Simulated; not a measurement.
`C[S][Sn][F]` + HBr → `[F][Sn][Br]` + CH₃SH at 500 K and 1 bar (ligand exchange at the Sn–S bond).

Program: an electronic-structure code. Geometries: PBE0-D4/def2-TZVP. ΔE: electronic, gas phase. CBS: MP2 limit from def2 TZ/QZ plus the TZ coupled-cluster correction, frozen cores. This one scheme is used for every species. Elements past krypton have def2 core potentials. For Br, Sn outer-core shells are correlated without core-valence functions, which leaves a few kJ/mol of doubt a bond. Scalar relativity is left out up to krypton. Each species was taken in one conformer, which may not be the lowest.

| species | CCSD(T)/CBS energy (Eh) | H − E (kJ/mol) | S (J/(mol·K)) |
| --- | --- | --- | --- |
| `C[S][Sn][F]` | -751.53065 | 144.6 | 392.2 |
| HBr | -2573.91920 | 30.5 | 213.7 |
| `[F][Sn][Br]` | -2887.23951 | 30.3 | 339.8 |
| CH₃SH | -438.22835 | 145.1 | 283.7 |

H − E and S are ideal-gas, rigid-rotor, harmonic terms from PBE0-D4/def2-TZVP, for one conformer and one mirror image of each species. 1 Eh = 2625.50 kJ/mol, R = 8.31446 J/(mol·K).

Q: By hand: ΔE, ΔH, ΔS and ΔG.

A: ΔE = (-2887.23951) + (-438.22835) − (-751.53065) − (-2573.91920) = -0.01801 Eh = -47.3 kJ/mol. Δ(H − E) = 30.3 + 145.1 − 144.6 − 30.5 = 0.3, so ΔH = -47.0 kJ/mol. ΔS = 339.8 + 283.7 − 392.2 − 213.7 = 17.6 J/(mol·K). ΔG = -47.0 − 500 × (17.6)/1000 = -55.8 kJ/mol.

Q: By hand: the equilibrium constant, and the temperature at which ΔG would vanish if ΔH and ΔS stayed fixed.

A: log₁₀ K = −ΔG/(RT ln 10) = 5.8. ΔH and −TΔS have one sign here, so there is no such temperature.

ΔH outweighs TΔS. A doubt of 5 kJ/mol in ΔE shifts log₁₀ K by 0.5 here. Other conformers and mirror images would add mixing entropy, several J/(mol·K) or more a flexible species. These are equilibria of isolated gas molecules and say nothing of rates. Largest T1 diagnostic: 0.016 (customary marks: 0.02 for closed shells, 0.045 for open ones).

Wall times of runs on species here (2 to 7 atoms): PBE0-D4/def2-TZVP relaxation (4 runs), 2.5 to 37 s each; PBE0-D4/def2-TZVP vibrational analysis (4 runs), 3.5 s to 2.3 min each. They ran on 2 to 4 threads of AMD EPYC 7R13 or Intel Xeon 6975P-C (where recorded). Some hosts were shared with other jobs. The program was a development build.
